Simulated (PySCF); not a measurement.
## Correlation energy of Db⁷⁵⁺ (dubnium, charge +75)

[Ar] 3d10 4s2, closed-shell 1S. All numbers are calculated (PySCF 2.14, scalar relativity by spin-free X2C-1e, in an even-tempered Gaussian basis (17 s from 15 bohr⁻², ratio 2.5; 14 p from 19 bohr⁻², ratio 2.5; 7 d from 34 bohr⁻², ratio 2.5; 4 f from 83 bohr⁻², ratio 2.7; 4 g from 120 bohr⁻², ratio 2.7)). Frozen: [Ne]; 20 electrons correlated; the 26 highest virtual orbitals of each spin left out.

```json
{"level": "CCSD", "correlation energy (mhartree)": "-1017.3"}
{"level": "(T)", "correlation energy (mhartree)": "-0.58"}
{"level": "CCSD(T)", "correlation energy (mhartree)": "-1017.9"}
```

Diagnostics: T1 = 8.6e-05, D1 = 0.0003, largest double amplitude 0.015.

Cost of the coupled-cluster step: roughly 110 core-seconds, for 20 correlated electrons.

Iterations:

```
CC2 = 0
CCSD nocc = 10, nmo = 127
frozen orbitals [0, 1, 2, 3, 4, 132, 133, 134, 135, 136, 137, 138, 139, 140, 141, 142, 143, 144, 145, 146, 147, 148, 149, 150, 151, 152, 153, 154, 155, 156, 157]
max_cycle = 100
direct = 0
conv_tol = 1e-08
conv_tol_normt = 1e-06
diis_space = 8
diis_start_cycle = 0
Init t2, MP2 energy = -33994.961708785  E_corr(MP2) -1.02834611025963
Init E_corr(CCSD) = -1.02834611025963
cycle = 1  E_corr(CCSD) = -1.01666823109988  dE = 0.0116778792  norm(t1,t2) = 0.00130272
cycle = 2  E_corr(CCSD) = -1.01726481995056  dE = -0.000596588851  norm(t1,t2) = 0.000129056
cycle = 3  E_corr(CCSD) = -1.0172628481276  dE = 1.97182296e-06  norm(t1,t2) = 1.24544e-05
cycle = 4  E_corr(CCSD) = -1.01726452565159  dE = -1.67752399e-06  norm(t1,t2) = 1.64149e-07
cycle = 5  E_corr(CCSD) = -1.01726450574713  dE = 1.99044625e-08  norm(t1,t2) = 4.86774e-09
cycle = 6  E_corr(CCSD) = -1.01726449861048  dE = 7.13665349e-09  norm(t1,t2) = 2.49416e-09
CCSD converged
E(CCSD) = -33994.95062717338  E_corr = -1.017264498610476
CCSD(T) correction = -0.00058286935518964
```

At this charge the one-electron X2C treatment keeps the bare 1/r₁₂, with no two-electron picture change or Breit term. The effect here is smaller than on the frozen 1s shell; and a scalar Hamiltonian misses the large spin-orbit splitting of the p shells, which matters for ns² → np² pairs.
